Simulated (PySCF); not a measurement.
Finite-field polarisability of Ge²⁺ (germanium, charge +2)

[Ar] 3d10 4s2, closed-shell 1S. Calculation: PySCF 2.14, in aug-cc-pwCVTZ-PP with ECP10MDF (8s7p6d4f1g, 96 functions); a scalar-relativistic core potential. Frozen: 3s2 3p6 3d10. Energy changes in a uniform field (μhartree):

```csv
axis,F (au),HF,MP2,CCSD,CCSD(T)
x,0.0041,-100.884,-98.026,-96.331,-96.331
x,0.0082,-403.557,-392.130,-385.353,-385.353
```

(1) Derive α along x at CCSD(T) from the two fields.

(2) And the mean polarisability at each level?

Answers

(1) With ΔE = −αF²/2 − γF⁴/24, α = −(16 ΔE(F) − ΔE(2F))/(6F²) = 11.46 bohr³.

(2) HF 12.00, MP2 11.66, CCSD 11.46, CCSD(T) 11.46 bohr³.
